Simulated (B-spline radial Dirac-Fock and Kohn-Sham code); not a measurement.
**How the binding energies of Am⁸⁰⁺ add up**

System: the Am⁸⁰⁺ ion in the configuration [Ne] 3s2 3p3; nuclear rms radius 5.9048 fm (A = 243).

Level of theory: Dirac-Fock energy differences between relaxed states, corrected for Breit and QED terms; a B-spline atomic structure program. Electron correlation is not included. Energies are counted from the vacuum level. Not every subshell is listed.

All terms are in eV, carry their sign (relaxation lowers the binding energy) and add up to the binding energy; ⟨r⟩ is the mean radius of the orbital in the initial state.

```tsv
subshell	−ε (Koopmans)	relaxation	Gaunt	retardation	self-energy	vacuum polarisation	binding energy	⟨r⟩ (bohr)
1s	133620.9	-37.28	-582.48	53.70	-390.49	102.09	132766.4	0.013
2s	31364.3	-7.00	-70.76	5.16	-66.98	16.91	31241.6	0.053
2p3/2	25988.8	-7.01	-70.08	16.72	-6.87	-0.42	25921.1	0.053
3s	12536.0	-0.75	-18.39	1.98	-18.08	4.54	12505.3	0.132
3p	11435.6	-0.77	-21.95	4.48	-2.56	0.17	11414.9	0.138
```

For the deepest level, K (1s), the Breit terms make up -0.398 % of the binding energy, QED -0.217 % and orbital relaxation -0.028 %.

Going to the tabulated ground configuration of the next ion removes an electron from M2,3 (3p), computed at 11414.9 eV. NIST lists 11000 ± 150 eV as the ionisation energy of this species (theoretical), -414.94 eV from the computed value. Where a p, d or f shell is open in either ion the computed value averages over both j values and all terms, while the table refers to the lowest levels; that difference holds spin-orbit splitting (largest in heavy or highly charged ions), term energies where several electrons share open shells, and correlation, and it can reach 10 % or more.
